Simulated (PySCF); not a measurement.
# Assigning NMR signals

Molfile (atoms numbered from 1):
```
C2H6BFO3
     RDKit          3D

 13 12  0  0  0  0  0  0  0  0999 V2000
   -1.9087    0.0291    0.8079 C   0  0  0  0  0  0  0  0  0  0  0  0
   -0.7784   -0.4103   -0.0808 C   0  0  1  0  0  0  0  0  0  0  0  0
   -1.2435   -0.5409   -1.3660 F   0  0  0  0  0  0  0  0  0  0  0  0
    0.2206    0.5465   -0.0768 O   0  0  0  0  0  0  0  0  0  0  0  0
    1.5233    0.2268   -0.3749 B   0  0  0  0  0  0  0  0  0  0  0  0
    2.4202    1.2324   -0.5628 O   0  0  0  0  0  0  0  0  0  0  0  0
    1.9093   -1.0725   -0.4541 O   0  0  0  0  0  0  0  0  0  0  0  0
   -2.2740    1.0095    0.4705 H   0  0  0  0  0  0  0  0  0  0  0  0
   -1.5639    0.1168    1.8475 H   0  0  0  0  0  0  0  0  0  0  0  0
   -2.7310   -0.6979    0.7637 H   0  0  0  0  0  0  0  0  0  0  0  0
   -0.3690   -1.3936    0.2084 H   0  0  0  0  0  0  0  0  0  0  0  0
    1.9966    2.0949   -0.5066 H   0  0  0  0  0  0  0  0  0  0  0  0
    2.8418   -1.1533   -0.6749 H   0  0  0  0  0  0  0  0  0  0  0  0
  1  2  1  0
  2  3  1  0
  2  4  1  0
  4  5  1  0
  5  6  1  0
  5  7  1  0
  1  8  1  0
  1  9  1  0
  1 10  1  0
  2 11  1  1
  6 12  1  0
  7 13  1  0
M  END
```

PySCF 2.14 calculation with B3LYP/pcJ-1 coupling constants (spin–dipole term only in couplings to heteroatoms), PBE0/pcSseg-1 with gauge-including orbitals and PBE0-D3(BJ)/def2-SVP structure; one conformer, rapidly exchanging positions averaged, non-relativistic Hamiltonian, gas phase.

δ = σ(ref) − σ, references computed at the same level: TMS for ¹³C, ¹H.

**Question.** Assign these signals to the numbered atoms. ¹³C{¹H} NMR (computed): δ 104.1 (CH, d, J = 271.6 Hz), 23.6 (CH3, d, J = 25.7 Hz).

**Answer.** 
| δ (ppm) | atoms | environment | reason |
| --- | --- | --- | --- |
| 104.1 | C2 | sp3 CH bonded to F and O | 2 electronegative neighbours deshield it |
| 23.6 | C1 | methyl carbon | a saturated carbon with 1 carbon neighbour and no heteroatom attached |

**Question.** Assign these signals to the numbered atoms. ¹H NMR (300 MHz, computed): δ 5.97 (dq, J = 65.2, 5.6 Hz, 1H), 3.19 (br s, 2H), 1.35 (dd, J = 19.7, 5.6 Hz, 3H).

**Answer.** 
```tsv
δ (ppm)	atoms	environment	reason
5.97	H11	hydrogen on an sp3 CH bonded to F and O	its carbon carries F and O, which withdraws density
3.19	H12/H13	hydrogen on an oxygen bonded to B	labile proton, position sensitive to the medium
1.35	H8/H9/H10	hydrogen on a methyl carbon	–
```

OH and NH positions are those of a molecule without intermolecular hydrogen bonds; in solution they move with solvent, concentration and temperature, and exchange usually removes their couplings. Common functionals overestimate the size of one-bond C–F couplings by tens of Hz; these are unscaled. Multiplet labels drop couplings under 1 Hz and merge nearly equal ones. Unscaled 3J(H,H) at this level run about 10 % above measured values. Shifts are as computed. Against solution values, carbons near 30 ppm lie about +2 ppm off and those near 130 ppm about +5 ppm. Of 1211 compounds with measured shifts, 218 miss one by over three times the rms of a fit or turn the order of signals round; such compounds aren't used in these exercises.

Wall-clock times with 13 atoms in the input: PBE0/pcSseg-1 NMR shielding, 26 s; B3LYP/pcJ-1 indirect spin-spin coupling, 48 s. They ran on one thread (processor not recorded). This isn't a like-for-like benchmark.
